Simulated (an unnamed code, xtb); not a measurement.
Ranking isomers of CH3F3GeO

6 gas-phase structures of CH3F3GeO, from a drawn sample of its isomers (lower ones may exist). Each was relaxed with GFN2-xTB; where two conformers were screened, the lower at r2SCAN-D4/def2-SVP is listed:

A. `[OH][Ge]([F])([F])[CH2]F`, a singlet
B. `O[CH2][Ge]([F])([F])[F]`, a singlet
C. `[F][GeH2][O]C(F)F`, a singlet
D. `C[O][Ge]([F])([F])[F]`, a singlet
E. `FC[O][GeH]([F])[F]`, a singlet
F. `O[C@H](F)[GeH]([F])[F]`, a singlet

Problem. Make a reasoned guess at their ranking by r2SCAN-D4/def2-SVP single-point energy.

Solution. Calculated order at r2SCAN-D4/def2-SVP: D (0.0), B (11.7), A (19.3), E (19.5), C (34.4), F (35.9) kcal/mol. Less than 1 kcal/mol parts A and E, so the order within that pair means little.

Energies above the lowest of each column, in kcal/mol; the last columns are at PBE0-D4/def2-SVP geometries and were run for some of them only (a dash: not run or not comparable):

```tsv
structure	GFN2-xTB	HF/STO-3G	r2SCAN-D4/def2-SVP	PBE0-D4/def2-SVP	CCSD(T)/def2-SVP + ΔMP2/def2-TZVPP
D	0.0	0.0	0.0	0.0	0.0
B	12.1	19.9	11.7	9.8	12.6
A	14.3	16.8	19.3	16.3	19.1
E	11.5	6.6	19.5	–	–
C	24.5	11.5	34.4	–	–
F	27.2	41.4	35.9	–	–
```

Every level run on D puts it lowest or level with the lowest. Flexible structures stand in one conformer each, not always the lowest. Frequencies (GFN2-xTB) were run for A, B, D alone. ΔMP2 is the change of the MP2 energy from the smaller to the larger basis.

Over these structures GFN2-xTB departs from r2SCAN-D4/def2-SVP by 3.6 kcal/mol on average once a common shift is removed. The r2SCAN-D4/def2-SVP energy: about 2 s on a shared host (unnamed code).

Hardware used for the timed runs behind this: 2 threads of Arm Neoverse V2. The machines were shared, and the unnamed code was a development build.
